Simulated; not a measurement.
Calculated with an electronic-structure code (gas phase, PBE0-D4/def2-TZVP geometries, no zero-point term in ΔE). CCSD(T)/CBS adds triple-zeta CCSD(T) − MP2 to the extrapolated MP2 energy (def2 sets, frozen cores). Functionals use def2-TZVPP. B3LYP here is the variant with VWN-RPA as its local correlation; programs differ in this. def2 core potentials past Kr. For Te outer-core shells are correlated without core-valence functions, which leaves a few kJ/mol of doubt a bond. Each species was taken in one conformer, which may not be the lowest.

Consider the substitution at a C–C bond: `CCC(C(C)=O)C(C)=O` + `OB(O)[TeH]` → `CC[Te]B(O)O` + `CC(=O)CC(C)=O`.

```json
{"level": "PBE-D4", "ΔE (kJ/mol)": "-10.0", "difference from CCSD(T)/CBS": "-0.6"}
{"level": "r2SCAN-D4", "ΔE (kJ/mol)": "-5.4", "difference from CCSD(T)/CBS": "4.0"}
{"level": "PBE0-D4", "ΔE (kJ/mol)": "-5.9", "difference from CCSD(T)/CBS": "3.5"}
{"level": "ωB97X-V", "ΔE (kJ/mol)": "-2.6", "difference from CCSD(T)/CBS": "6.8"}
{"level": "PBE", "ΔE (kJ/mol)": "-13.1", "difference from CCSD(T)/CBS": "-3.7"}
{"level": "PBE0", "ΔE (kJ/mol)": "-8.7", "difference from CCSD(T)/CBS": "0.7"}
{"level": "B3LYP", "ΔE (kJ/mol)": "-13.7", "difference from CCSD(T)/CBS": "-4.3"}
{"level": "MP2/def2-TZVPP", "ΔE (kJ/mol)": "-8.7", "difference from CCSD(T)/CBS": "0.7"}
{"level": "SCS-MP2/def2-TZVPP", "ΔE (kJ/mol)": "-8.9", "difference from CCSD(T)/CBS": "0.5"}
{"level": "CCSD/def2-TZVPP", "ΔE (kJ/mol)": "-4.2", "difference from CCSD(T)/CBS": "5.2"}
{"level": "CCSD(T)/def2-TZVPP", "ΔE (kJ/mol)": "-4.8", "difference from CCSD(T)/CBS": "4.6"}
{"level": "HF/def2-QZVPP", "ΔE (kJ/mol)": "-6.1", "difference from CCSD(T)/CBS": "3.3"}
{"level": "MP2/def2-QZVPP", "ΔE (kJ/mol)": "-11.4", "difference from CCSD(T)/CBS": "-2.0"}
{"level": "HF/CBS(def2)", "ΔE (kJ/mol)": "-6.1", "difference from CCSD(T)/CBS": "3.3"}
{"level": "MP2/CBS(def2)", "ΔE (kJ/mol)": "-13.3", "difference from CCSD(T)/CBS": "-3.9"}
{"level": "CCSD/CBS(def2)", "ΔE (kJ/mol)": "-8.8", "difference from CCSD(T)/CBS": "0.6"}
{"level": "CCSD(T)/CBS", "ΔE (kJ/mol)": "-9.4", "difference from CCSD(T)/CBS": "0"}
```

Largest T1 diagnostic among the species: 0.015.

From PBE to PBE0 (25 % exact exchange), in def2-TZVPP and without D4, ΔE moves by +4.4 kJ/mol. The D4 term adds +4.0 kJ/mol with B3LYP and +2.8 kJ/mol with PBE0; it sums over pairs of atoms, weighted by their polarisabilities, and B3LYP, whose exchange is more repulsive, gets the larger term.

CCSD(T)/CBS has its own doubt, a few kJ/mol and more with outer-core shells, so smaller differences from it don't rank the levels.

Wall-clock times of runs on species here (7 to 21 atoms): PBE0-D4/def2-TZVPP single point (4 runs), 2.5 to 16 s each on 2 to 8 threads, plus one NVIDIA H100 GPU for 2 of the runs; r2SCAN-D4/def2-TZVPP single point (4 runs), 4.3 to 12 s each on 2 to 8 threads, plus one NVIDIA H100 GPU for 2 of the runs; PBE0-D4/def2-TZVP relaxation (4 runs), 23 to 57 s each on 2 to 8 threads, plus one NVIDIA H100 GPU for 2 of the runs; PBE0-D4/def2-TZVP vibrational analysis (2 runs), 92 s to 3.7 min each on 2 to 8 threads. They ran on AMD EPYC 7R13 or Arm Neoverse V1 (where recorded). Some hosts and some GPUs were shared with other jobs. The program was a development build.
